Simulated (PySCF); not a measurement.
Members of the series SiXY, Y = hydroxy; each row names its spin state. Gas-phase values, no solvent. One relaxed conformer stands for each flexible species; it need not be the lowest. Strings in code marks are SMILES.

The highest occupied spin orbital from two functionals at the same geometries (PBE0-D3(BJ)/def2-TZVP), both in PySCF: PBE-D3(BJ)/def2-TZVP and PBE0-D3(BJ)/def2-TZVP. 

```csv
species,PBE0-D3(BJ)/def2-TZVP (eV)
"X = hydroxy, multiplicity 3 (`O[Si]O` (excited triplet; H–O–Si–O torsion -92°, O–Si–O–H torsion -92°))",-4.55
"X = amino, multiplicity 3 (`N[Si]O` (excited triplet))",-4.53
"X = cyano, multiplicity 3 (`[Si](O)C#N` (excited triplet))",-5.96
"X = boryl, multiplicity 3 (`B[Si]O` (excited triplet))",-5.92
"X = mercapto, multiplicity 3 (`O[Si]S` (excited triplet; H–O–Si–S torsion 90°, O–Si–S–H torsion 87°))",-5.13
"X = vinyl, multiplicity 3 (`C=C[Si]O` (excited triplet; C–C–Si–O torsion 1°, C–Si–O–H torsion -101°))",-4.73
"X = formyl, multiplicity 3 (`O=C[Si]O` (excited triplet; O–C–Si–O torsion 0°, C–Si–O–H torsion 0°))",-5.53
"X = isocyano, multiplicity 3 (`[C-]#[N+][Si]O` (excited triplet))",-5.51
"X = AlH2, multiplicity 3 (`[Si](O)[AlH2]` (excited triplet))",-5.43
"X = H, multiplicity 3 (`O[SiH]` (excited triplet; H–O–Si–H torsion 98°))",-5.10
```

### Question
What does PBE-D3(BJ)/def2-TZVP give for each?

### Answer

- X = hydroxy, multiplicity 3 (`O[Si]O` (excited triplet; H–O–Si–O torsion -92°, O–Si–O–H torsion -92°)): -3.42
- X = amino, multiplicity 3 (`N[Si]O` (excited triplet)): -3.43
- X = cyano, multiplicity 3 (`[Si](O)C#N` (excited triplet)): -4.87
- X = boryl, multiplicity 3 (`B[Si]O` (excited triplet)): -4.99
- X = mercapto, multiplicity 3 (`O[Si]S` (excited triplet; H–O–Si–S torsion 90°, O–Si–S–H torsion 87°)): -4.04
- X = vinyl, multiplicity 3 (`C=C[Si]O` (excited triplet; C–C–Si–O torsion 1°, C–Si–O–H torsion -101°)): -3.78
- X = formyl, multiplicity 3 (`O=C[Si]O` (excited triplet; O–C–Si–O torsion 0°, C–Si–O–H torsion 0°)): -4.52
- X = isocyano, multiplicity 3 (`[C-]#[N+][Si]O` (excited triplet)): -4.49
- X = AlH2, multiplicity 3 (`[Si](O)[AlH2]` (excited triplet)): -4.56
- X = H, multiplicity 3 (`O[SiH]` (excited triplet; H–O–Si–H torsion 98°)): -4.01
Over these rows, drawn at random from the members with no instability flagged (it was tested for open shells, ions and some series alone), PBE minus PBE0-D3(BJ): mean +1.03 eV, from +0.87 eV to +1.13 eV.
